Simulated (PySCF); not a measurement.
Level of theory: PBE-D3(BJ)/def2-TZVP // B3LYP-D3(BJ)/def2-SVP run with PySCF. Isolated molecules, 0 K electronic values unless said otherwise. One relaxed conformer stands for a flexible species; it need not be the lowest. 

Reference species: [In(CH3)3(H2O)] (neutral, multiplicity 1).

```json
{
 "S1 oscillator strength": "0.004",
 "HOMO": "-5.48 eV"
}
```

Changed species: [In(CH3)3(NH3)] (adduct with NH3; the reference has adduct with H2O).

Q: What does the change do to the S1 oscillator strength and HOMO?

A: the S1 oscillator strength is nearly the same; the HOMO rises by 0.21 eV, to -5.27 eV.
